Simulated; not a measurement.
Reactions of `[F][GeH2][Cl]`.

Isolated molecules relaxed with PBE0-D4/def2-TZVP; ΔE leaves out vibrations. CCSD(T)/CBS is the MP2 limit (def2-TZVPP, def2-QZVPP) plus CCSD(T) − MP2 in def2-TZVPP, frozen cores. This one scheme is used for every species. Functionals use def2-TZVPP. B3LYP here is the variant with VWN-RPA as its local correlation; programs differ in this. Elements past krypton have def2 core potentials. For Br, Ga, Ge, I outer-core shells are correlated without core-valence functions, which leaves a few kJ/mol of doubt a bond. Scalar relativity is left out up to krypton. One conformer a species, not always the lowest.

```tsv
reaction	ωB97M-V (eV)	B3LYP-D4 (eV)	CCSD/CBS(def2) (eV)	MP2/CBS(def2) (eV)	CCSD(T)/CBS(def2) (eV)
`[F][GeH2][Cl]` + CH₃NH₂ → `C[NH][GeH2][Cl]` + H–F	0.47	0.46	0.38	0.30	0.35
`[F][GeH2][Cl]` + HI → `[Cl][GeH2][I]` + H–F	-0.16	-0.19	-0.26	-0.38	-0.28
`[F][GeH2][Cl]` + `Br[SiH2]C1=CN1` → `[Cl][GeH2][SiH2]Br` + `FC1=CN1`	1.75	1.70	1.84	1.96	1.83
`[F][GeH2][Cl]` + `[SiH3][O][GaH][Br]` → `[F][GeH2][O][SiH3]` + `[Cl][GaH][Br]`	-0.19	-0.17	-0.20	-0.18	-0.19
`[F][GeH2][Cl]` + `CC[Si]S` → `[CH3][GeH]([F])[Cl]` + `C[Si]S`	-0.70	-0.69	-0.72	-0.76	-0.72
`[F][GeH2][Cl]` + `C[SiH3]` → `[F][GeH2][CH2][SiH3]` + HCl	0.84	0.86	0.78	0.77	0.76
`[F][GeH2][Cl]` + `F[SiH2]N([SiH3])[SiH3]` → `[F][GeH]([Cl])[N]([SiH3])[SiH3]` + `F[SiH3]`	0.49	0.47	0.45	0.42	0.43
`[F][GeH2][Cl]` + H₂S → `[F][GeH2][SH]` + HCl	0.27	0.26	0.26	0.24	0.24
`[F][GeH2][Cl]` + `N[Si](F)(F)Cl` → `F[Si](F)(Cl)[NH][GeH2][Cl]` + H–F	0.44	0.43	0.35	0.28	0.32
`[F][GeH2][Cl]` + CH₃OH → `C[O][GeH2][Cl]` + H–F	0.39	0.38	0.31	0.26	0.29
```

Largest T1 diagnostic: 0.014, for `C[Si]S`.

Wall-clock times of runs on species here (2 to 13 atoms): PBE0-D4/def2-TZVPP single point (27 runs), 0.15 to 29 s each on 2 to 4 threads, plus one NVIDIA H100 GPU for 2 of the runs; PBE0-D4/def2-TZVP vibrational analysis (24 runs), 1.2 s to 6.8 min each on 2 to 4 threads, plus one NVIDIA H100 GPU for one of the runs. They ran on various AMD EPYC, Arm Neoverse and Intel Xeon processors (where recorded). Some hosts and some GPUs were shared, so the times are rough. The program was a development build.
